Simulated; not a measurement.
# Reading a saddle point

A first-order saddle point of SiNH$_{6}$Cl$_{2}$F, closed shell, PBE0-D4/def2-TZVP, with one imaginary mode of 945i cm⁻¹:

```xyz
11
angstrom
Si -0.8596 -0.5171 -0.0724
H -0.2635 0.5498 -1.4337
Cl -0.7342 -1.9466 -1.5319
Cl -1.5063 -1.7151 1.5461
H -1.9204 0.4944 -0.0145
H 1.0363 0.9343 0.3193
N 0.7613 -0.1001 0.6940
H 0.2587 1.2334 -1.1183
F 1.0451 1.9921 -0.4682
H 1.4747 -0.7518 0.3744
H 0.7079 -0.1736 1.7055
```

Basis: def2-TZVPP and def2-QZVPP; cores frozen in the correlated methods. Extrapolation: Hartree–Fock as exp(−7.88 √X), correlation as X^−2.97.

(1) Which contacts change along the imaginary mode, and what lies on either side? (A judgement: the text doesn't fix the answer.)

(2) Which side is lower, and how far does the saddle lie above each? (To be estimated.)

T1 diagnostic: at most 0.011.

Answers

(1) The calculation gives: The step is SiH₂Cl₂ ([Cl][SiH2][Cl]) + NH₃ + HF → SiNH₃Cl₂ ([NH2][SiH]([Cl])[Cl]) + HF + H₂, with the molecules in contact on both sides. Shortening one way: Si1–N7, H2–H8, H6–F9; lengthening the same way: Si1–H2, H6–N7, H8–F9.
```csv
pair,one side (Å),saddle (Å),other side (Å)
Si1–N7,2.20,1.84,1.73
H2–H8,1.73,0.92,0.75
H6–F9,2.18,1.32,0.95
Si1–H2,1.49,1.83,3.92
H6–N7,1.02,1.13,1.73
H8–F9,0.93,1.27,2.52
```

(2) Computed: The side with Si1–N7, H2–H8, H6–F9 short is lower by 11.12 kcal/mol; the saddle lies 37.36 kcal/mol above it and 26.24 kcal/mol above the other (CCSD(T) at an estimated basis limit (MP2 extrapolated from triple and quadruple zeta, plus CCSD(T) − MP2 in triple zeta); electronic energies).

Labels in which every atom is bracketed show which atoms are joined, not bond orders.

For scale, one of the runs: CCSD(T)/def2-TZVPP, 272 basis functions, launched by `dft run in.yaml --threads 8 --pin off --events-out ev --progress --plain --max-ram 19148MiB`. Time: 3.1 min of wall clock on 8 CPU threads of an Arm Neoverse V1; the host was shared. Peak host memory: 7 GiB.
